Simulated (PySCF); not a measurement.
# Pa(48+): ionisation energy

Pa(48+) [Kr] 4d7 [4d3/2^4 4d5/2^3, M_J = 9/2] → Pa(49+) [Kr] 4d6 [4d3/2^4 4d5/2^2, M_J = 4], as a difference of total energies. Computed with PySCF 2.14 in an uncontracted even-tempered set (16 s from 6.8 bohr⁻², ratio 2.8; 14 p from 8.9 bohr⁻², ratio 2.8; 9 d from 8.9 bohr⁻², ratio 2.8; 3 f from 37 bohr⁻², ratio 3), with the two-component X2C-1e Hamiltonian. Correlated levels: [Ar] 3d10 frozen; the 90 highest virtual spinors dropped. "Screened" scales the spin-orbit matrix elements by Boettger's factors to mimic the two-electron term; Breit and QED terms are absent.

```json
{"method": "GHF (spin-free)", "ionisation energy (eV)": "2712.4"}
{"method": "GMP2 (spin-free)", "ionisation energy (eV)": "2712.7"}
{"method": "GHF (screened spin-orbit)", "ionisation energy (eV)": "2695.2"}
{"method": "GMP2 (screened spin-orbit)", "ionisation energy (eV)": "2695.0"}
```

Breit and QED terms and the two-electron picture change are absent.

The spin-free rows relax to the high-spin LS determinant and lack the spin-orbit shift.

The labels give the starting determinants; with spin-orbit coupling the two ends relaxed to ⟨J²⟩ = 24.75, ⟨L²⟩ = 16.47, ⟨S²⟩ = 2.61 and ⟨J²⟩ = 20.00, ⟨L²⟩ = 13.58, ⟨S²⟩ = 2.89.

For comparison: 2696 ± 4 eV (theoretical estimate listed by NIST; NIST Atomic Spectra Database, ionization energies).
